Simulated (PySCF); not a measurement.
## Gas-phase XPS of `[H]B([H])N=C=S`, computed

Compound: CH2BNS.
Geometry (PBE0-D3(BJ)/def2-SVP, Å), atoms numbered from 1 in this order:
```
atom  x, y, z in Å
B1     0.5818    1.0124    0.0010
H2     1.7878    0.9917    0.0526
H3    -0.0413    2.0456   -0.0412
N4    -0.1183   -0.2043   -0.0122
C5    -0.7143   -1.2423   -0.0046
S6    -1.4957   -2.6030    0.0043
```

Computed with delta-SCF UKS SCAN, pcX-2 on the ionised atom, pcseg-1 elsewhere, spin-free X2C in PySCF 2.14.0. These are vertical core ionisation energies against the vacuum level, from separate self-consistent calculations with and without the core hole.

**Question.** Give the core binding energies atom by atom.

**Answer.** 
```json
{"atom(s)": "N4", "bonded to": "C and B", "level": "N 1s", "binding energy (eV)": "405.84", "count": "1"}
{"atom(s)": "C5", "bonded to": "N and S", "level": "C 1s", "binding energy (eV)": "293.74", "count": "1"}
{"atom(s)": "S6", "bonded to": "C", "level": "S 1s", "binding energy (eV)": "2477.64", "count": "1"}
```

**Question.** Which photon energy gives electrons from C 1s of C5 a kinetic energy of 100 eV, and what is their de Broglie wavelength?

**Answer.** hν = 293.74 + 100 = 393.74 eV, recoil neglected; λ = 12.264 Å/√(E/eV) = 1.23 Å.

Not every level is listed. No level of boron is listed. Geometry: PBE0-D3(BJ)/def2-SVP; no solvent, vibrations or thermal averaging.

Timing: the PySCF run behind this (6 atoms in its input) took 8.8 s of wall time on one thread (processor not recorded).
